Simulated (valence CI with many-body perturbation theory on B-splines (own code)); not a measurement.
**Level structure of Bh74+**

Level of theory: configuration interaction combined with many-body perturbation theory (CI+MBPT): five valence electrons over a frozen Dirac-Fock core [Ar] 3d10, radial functions for each j: 11 s, 11 p, 10 d, 8 f, 5 g, 2 h, with the one-electron correlation potential Σ1 (screened to all orders), the two-electron term Σ2, the three-electron term Σ3, Breit, model QED; selected single and double excitations, second order for the rest, scaled by the run's own slope (own B-spline code, finite nucleus).

The last digits are not significant, and no measured levels were compared; by estimate large intervals hold to a few tenths of a per cent, small ones and those within an open d or f shell to about a per cent. Among the levels kept, up to 2200 cm⁻¹ of a level comes from second order outside the variational space, and about a tenth of that is noise between levels of different J, which matters for small intervals.

Levels 91 to 135 of 193, with energies above the lowest level, (4s^2 4p1/2^2 4p3/2) J=3/2. "Leading %" is the weight of the configuration and term that name the level; weights of strongly mixed levels are sums over their largest components and can fall short. In the jj column 3d3/2^4 stands for four electrons in 3d with j = 3/2. Lifetimes count E1, E2, E3, M1 and M2 decay at the calculated energies, and are blank where another channel may lead or the interval is too uncertain; long ones can be off by a factor of two.

```tsv
No.	Configuration	Term	J	E (Ry)	Leading %	Second component	Lifetime	Leading jj
91	4s 4p4	2D	5/2	121.08	47	21 % 4s 4p4 4P	97.2 fs	4s 4p1/2 4p3/2^3 (68 %)
92	4s 4p3 4f	4G	9/2	121.35	18	12 % 4s 4p3 4f 6F	344 fs	4s 4p1/2^2 4p3/2 4f5/2 (64 %)
93	4s 4p3 4f	2F	5/2	122.06	22	11 % 4s 4p3 4f 4F	89.0 fs	4s 4p1/2^2 4p3/2 4f5/2 (75 %)
94	4s 4p4	2D	3/2	122.12	21	19 % 4s 4p4 2P	55.2 fs	4s 4p1/2^2 4p3/2 4f5/2 (51 %)
95	4s 4p4	2P	1/2	122.41	60	32 % 4s 4p4 4P	39.7 fs	4s 4p1/2 4p3/2^3 (92 %)
96	4s 4p3 4f	2G	7/2	122.71	21	14 % 4s 4p3 4f 4H	102 fs	4s 4p1/2^2 4p3/2 4f5/2 (72 %)
97	4s 4p4	2D	3/2	122.82	24	22 % 4s 4p4 2P	52.3 fs	4s 4p1/2 4p3/2^3 (49 %)
98	4s 4p3 4f	4G	11/2	123.40	52	24 % 4s 4p3 4f 6F	1.33 ps	4s 4p1/2^2 4p3/2 4f7/2 (99 %)
99	4s 4p3 4f	4F	7/2	123.77	28	16 % 4s 4p3 4f 4D	605 fs	4s 4p1/2^2 4p3/2 4f7/2 (92 %)
100	4s 4p3 4f	4F	9/2	123.79	41	19 % 4s 4p3 4f 2G	1.04 ps	4s 4p1/2^2 4p3/2 4f7/2 (87 %)
101	4s 4p3 4f	2F	5/2	124.23	32	18 % 4s 4p3 4f 4F	720 fs	4s 4p1/2^2 4p3/2 4f7/2 (94 %)
102	4s 4p3 4f	2D	3/2	124.93	45	22 % 4s 4p3 4f 4F	1.19 ps	4s 4p1/2^2 4p3/2 4f7/2 (95 %)
103	4s2 4p 4d 4f	4I	9/2	125.19	58	30 % 4s2 4p 4d 4f 2H	5.66 ps	4s^2 4p1/2 4d3/2 4f5/2 (98 %)
104	4s 4p3 4f	2F	7/2	125.40	36	9 % 4s 4p3 4f 2G	95.3 fs	4s 4p1/2^2 4p3/2 4f7/2 (88 %)
105	4s 4p3 4f	2G	9/2	125.46	35	19 % 4s 4p3 4f 4F	89.2 fs	4s 4p1/2^2 4p3/2 4f7/2 (93 %)
106	4s 4p3 4f	2D	5/2	125.88	32	14 % 4s 4p3 4f 2F	87.2 fs	4s 4p1/2^2 4p3/2 4f7/2 (92 %)
107	4s2 4p 4d 4f	4G	5/2	126.25	39	35 % 4s2 4p 4d 4f 2F	209 fs	4s^2 4p1/2 4d3/2 4f5/2 (95 %)
108	4s2 4p 4d 4f	4H	7/2	126.55	46	33 % 4s2 4p 4d 4f 2G	374 fs	4s^2 4p1/2 4d3/2 4f5/2 (95 %)
109	4s2 4p 4d 4f	2D	3/2	126.79	33	24 % 4s2 4p 4d 4f 4F	135 fs	4s^2 4p1/2 4d3/2 4f5/2 (84 %)
110	4s2 4p2 4d	4P	1/2	127.60	32	13 % 4s2 4p2 4d 2P	49.1 fs	4s^2 4p3/2^2 4d3/2 (60 %)
111	4s2 4p2 4d	2F	7/2	127.70	29	23 % 4s2 4p2 4d 2G	48.2 fs	4s^2 4p3/2^2 4d3/2 (80 %)
112	4s2 4p2 4d	2F	5/2	127.70	26	25 % 4s2 4p2 4d 4D	41.2 fs	4s^2 4p3/2^2 4d3/2 (89 %)
113	4s2 4p2 4d	4P	3/2	127.82	22	19 % 4s2 4p2 4d 2D	35.9 fs	4s^2 4p3/2^2 4d3/2 (78 %)
114	4s2 4p 4d 4f	2P	1/2	128.39	27	17 % 4s2 4p2 4d 4P	87.2 fs	4s^2 4p1/2 4d3/2 4f5/2 (64 %)
115	4s2 4p 4d 4f	2G	7/2	128.42	30	29 % 4s2 4p 4d 4f 4H	31.7 fs	4s^2 4p1/2 4d3/2 4f5/2 (79 %)
116	4s2 4p2 4d	2D	3/2	128.91	70	12 % 4s2 4p2 4d 4F	45.1 fs	4s^2 4p3/2^2 4d3/2 (97 %)
117	4s2 4p 4d 4f	2F	5/2	129.19	36	23 % 4s2 4p 4d 4f 4G	31.3 fs	4s^2 4p1/2 4d3/2 4f5/2 (86 %)
118	4s2 4p 4d 4f	2D	3/2	129.20	40	24 % 4s2 4p 4d 4f 4F	28.1 fs	4s^2 4p1/2 4d3/2 4f5/2 (94 %)
119	4s2 4p 4d 4f	2H	9/2	129.48	24	23 % 4s2 4p 4d 4f 4H	1.07 ps	4s^2 4p1/2 4d3/2 4f7/2 (93 %)
120	4s2 4p 4d 4f	4G	7/2	129.61	25	20 % 4s2 4p 4d 4f 4F	744 fs	4s^2 4p1/2 4d3/2 4f7/2 (97 %)
121	4s 4p2 4d2	4F	9/2	129.75	29	11 % 4s 4p2 4d2 6D	289 fs	4s 4p1/2^2 4d5/2^2 (88 %)
122	4s2 4p 4d 4f	4D	5/2	129.94	23	22 % 4s2 4p 4d 4f 4F	406 fs	4s^2 4p1/2 4d3/2 4f7/2 (91 %)
123	4s2 4p 4d 4f	4I	11/2	130.03	33	29 % 4s2 4p 4d 4f 2I	1.81 ps	4s^2 4p1/2 4d3/2 4f7/2 (97 %)
124	4s2 4p 4d 4f	4P	3/2	130.24	30	19 % 4s2 4p 4d 4f 4D	1.07 ps	4s^2 4p1/2 4d3/2 4f7/2 (98 %)
125	4s 4p2 4d2	2D	5/2	130.36	22	12 % 4s 4p2 4d2 4P	287 fs	4s 4p1/2^2 4d5/2^2 (93 %)
126	4s 4p2 4d2	2F	7/2	131.17	25	10 % 4s 4p2 4d2 2G	267 fs	4s 4p1/2^2 4d5/2^2 (93 %)
127	4s 4p2 4d2	2D	3/2	131.18	26	15 % 4s 4p2 4d2 4F	281 fs	4s 4p1/2^2 4d5/2^2 (96 %)
128	4s 4p2 4d2	4P	1/2	131.73	41	20 % 4s 4p2 4d2 2S	291 fs	4s 4p1/2^2 4d5/2^2 (97 %)
129	4s2 4p 4d 4f	2F	7/2	131.99	33	13 % 4s2 4p 4d 4f 4G	27.8 fs	4s^2 4p1/2 4d3/2 4f7/2 (91 %)
130	4s2 4p 4d 4f	2G	9/2	132.16	31	18 % 4s2 4p 4d 4f 4H	31.8 fs	4s^2 4p1/2 4d3/2 4f7/2 (91 %)
131	4s2 4p 4d 4f	2D	5/2	132.55	33	17 % 4s2 4p 4d 4f 4D	27.3 fs	4s^2 4p1/2 4d3/2 4f7/2 (93 %)
132	4s2 4p2 5s	4P	1/2	134.24	45	32 % 4s2 4p2 5s 2S	15.3 fs	4s^2 4p1/2^2 5s (100 %)
133	4s2 4p2 4d	2F	7/2	136.04	48	38 % 4s2 4p2 4d 4D	7.51 ps	4s^2 4p3/2^2 4d5/2 (95 %)
134	4s2 4p2 4d	4F	9/2	136.16	63	33 % 4s2 4p2 4d 2G	10.1 ps	4s^2 4p3/2^2 4d5/2 (96 %)
135	4s2 4p2 4d	2P	1/2	136.81	60	22 % 4s2 4p2 4d 2S	1.14 ps	4s^2 4p3/2^2 4d5/2 (95 %)
```

Time and hardware: the run behind this took 3.5 min (wall time) on one thread of Intel Xeon 6975P-C (Granite Rapids). The host was shared, so the time is rough.
